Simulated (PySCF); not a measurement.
**Es⁹⁰⁺: ionisation energy**

Es⁹⁰⁺ [He] 2s2 2p5 (2P) → Es⁹¹⁺ [He] 2s2 2p4 (3P), as a difference of total energies. Computed with PySCF 2.14 in an uncontracted even-tempered set (18 s from 82 bohr⁻², ratio 2.2; 13 p from 110 bohr⁻², ratio 2.2; 5 d from 400 bohr⁻², ratio 2.4; 5 f from 610 bohr⁻², ratio 2.4; 4 g from 910 bohr⁻², ratio 2.4), with scalar relativity by spin-free X2C-1e. Correlated levels: nothing frozen; virtual orbitals above 40 to 60 times the deepest correlated orbital energy dropped. The calculations carry no spin-orbit coupling.

```tsv
method	ionisation energy (eV)
UHF	31761.7
LDA	31751.0
PBE	31759.8
PBE0	31760.8
r2SCAN	31769.0
BHandHLYP	31762.8
PW91	31762.7
MP2 (all electrons)	31763.8
SCS-MP2 (all electrons)	31763.7
```

Question: How much does correlation contribute at MP2 (all electrons)?

Answer: 31763.8 − (31761.7) = 2.1 eV, measured against UHF.

Spin-orbit coupling is strong in these open shells (close to jj coupling). The scalar numbers leave it out and a first-order estimate fails, so it can dominate the gap to the real levels.

For this ion Breit and QED terms and the two-electron picture change, all absent here, outweigh the differences among the correlated methods.

For comparison: 30100 ± 300 eV (theoretical estimate listed by NIST; NIST Atomic Spectra Database, ionization energies).
